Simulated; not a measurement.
Reactions of `BC([SiH3])BCl`.

Gas-phase electronic energies from the program, PBE0-D4/def2-TZVP geometries. CCSD(T)/CBS adds triple-zeta CCSD(T) − MP2 to the extrapolated MP2 energy (def2 sets, frozen cores). This one scheme is used for every species. DFT in def2-TZVPP. For Br, Ga outer-core shells are correlated without core-valence functions, which leaves a few kJ/mol of doubt a bond. Scalar relativity is left out up to krypton. One conformer a species, not always the lowest.

```json
{"reaction": "`BC([SiH3])BCl` + `NCN[SiH3]` → `NC([SiH3])N[SiH3]` + `BCBCl`", "ωB97M-V (eV)": "0.57", "r2SCAN-D4 (eV)": "0.59"}
{"reaction": "`BC([SiH3])BCl` + `C=CB(C)Cl` → `C=CB(C)BCl` + `BC([SiH3])Cl`", "ωB97M-V (eV)": "2.47", "r2SCAN-D4 (eV)": "2.48"}
{"reaction": "`BC([SiH3])BCl` + `[NH2][AlH][OH]` → `[NH2][Al]([OH])[SiH3]` + `BCBCl`", "ωB97M-V (eV)": "0.27", "r2SCAN-D4 (eV)": "0.18"}
{"reaction": "`BC([SiH3])BCl` + `[SiH3]BOCS` → `SCOBCl` + `BC([SiH3])B[SiH3]`", "ωB97M-V (eV)": "0.01", "r2SCAN-D4 (eV)": "0.01"}
{"reaction": "`BC([SiH3])BCl` + H–F → `BC(F)[SiH3]` + `BCl`", "ωB97M-V (eV)": "1.55", "r2SCAN-D4 (eV)": "1.56"}
{"reaction": "`BC([SiH3])BCl` + `N=C=O` → `O=C=NBCl` + `BC[SiH3]`", "ωB97M-V (eV)": "-0.73", "r2SCAN-D4 (eV)": "-0.73"}
{"reaction": "`BC([SiH3])BCl` + `C[SiH2]F` → `CBCl` + `BC([SiH3])[SiH2]F`", "ωB97M-V (eV)": "0.10", "r2SCAN-D4 (eV)": "0.13"}
{"reaction": "`BC([SiH3])BCl` + `[OH][Ga]([OH])[Br]` → `[OH][Ga]([Br])[O][SiH3]` + `BCBCl`", "ωB97M-V (eV)": "-0.71", "r2SCAN-D4 (eV)": "-0.67"}
{"reaction": "`BC([SiH3])BCl` + `O=CCBr` → `O=CCBCl` + `BC([SiH3])Br`", "ωB97M-V (eV)": "0.30", "r2SCAN-D4 (eV)": "0.31"}
{"reaction": "`BC([SiH3])BCl` + `CC(=N)CF` → `BC(=N)CF` + `CC([SiH3])BCl`", "ωB97M-V (eV)": "0.85", "r2SCAN-D4 (eV)": "0.91"}
```

(1) Give the CCSD(T)/CBS values in the same order. (An estimate is asked.)

Largest T1 diagnostic: 0.018, for `N=C=O`.

Answers

(1) The calculation gave: 0.59, 2.43, 0.22, 0.03, 1.69, -0.70, 0.11, -0.72, 0.31, 0.84 eV.

Wall-clock times of runs on species here (2 to 15 atoms): PBE0-D4/def2-TZVPP single point (29 runs), 0.15 to 8.5 s each on 2 to 4 threads, plus one NVIDIA H100 GPU for one of the runs; CCSD(T)/def2-TZVPP single point (29 runs), 0.25 s to 15 min each on 2 to 4 threads, plus one NVIDIA H100 GPU for 3 of the runs. They ran on various AMD EPYC, Arm Neoverse and Intel Xeon processors (where recorded). Some hosts and some GPUs were shared, so the times are rough. The program was a development build.
